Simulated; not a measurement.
Basis sets compared for BeMe(vinyl) (C₃H₆Be). Charge 0, multiplicity 1. Geometry PBE0-D4/def2-TZVP. The program on 4 threads of Intel Xeon on a shared host; times are rough, and most runs start from earlier orbitals.

| atom | x (Å) | y (Å) | z (Å) |
| --- | --- | --- | --- |
| Be1 | 0.3419 | 0.3736 | -0.1074 |
| C2 | 1.1568 | 0.9548 | -1.4550 |
| H3 | 0.4717 | 1.2251 | -2.2658 |
| H4 | 1.8592 | 0.2192 | -1.8616 |
| H5 | 1.7392 | 1.8530 | -1.2208 |
| C6 | -0.4780 | -0.2143 | 1.2313 |
| C7 | -1.3304 | -1.2426 | 1.1708 |
| H8 | -0.3523 | 0.2216 | 2.2249 |
| H9 | -1.5466 | -1.7667 | 0.2419 |
| H10 | -1.8614 | -1.6238 | 2.0416 |

Binding counts from free atoms (Be singlet, C triplet, H doublet) in the same basis, without a counterpoise term.

```csv
level,functions,energy (Eh),HOMO (eV),LUMO (eV),binding per atom (eV),wall time
HF/STO-3G,26,-130.0999,-8.51,5.92,3.68,0.62 s
HF/6-31G,48,-131.6678,-9.92,3.03,2.93,1.3 s
HF/def2-TZVP,148,-131.7572,-10.04,1.63,3.02,2.6 s
PBE-D4/def2-SVP,81,-132.3442,-6.64,-1.58,4.05,2.8 s
PBE-D4/def2-TZVP,148,-132.4919,-6.71,-1.66,4.02,3.2 s
r2SCAN-D4/def2-TZVP (with forces),148,-132.6037,-6.89,-1.41,3.97,6.5 s
PBE0-D4/def2-SVP,81,-132.3727,-7.76,-0.66,4.00,2.6 s
PBE0-D4/def2-TZVP,148,-132.5170,-7.79,-0.72,3.97,4.6 s
```

Problem. Estimate the rows for PBE-D4/def2-TZVPD, r2SCAN-D4/def2-TZVPD, PBE0-D4/def2-TZVPD.

Solution. 
```tsv
level	functions	energy (Eh)	HOMO (eV)	LUMO (eV)	binding per atom (eV)	wall time
PBE-D4/def2-TZVPD	187	-132.4935	-6.73	-1.71	4.03	5.5 s
r2SCAN-D4/def2-TZVPD	187	-132.6048	-6.91	-1.43	3.97	7 s
PBE0-D4/def2-TZVPD	187	-132.5182	-7.81	-0.77	3.97	7 s
```
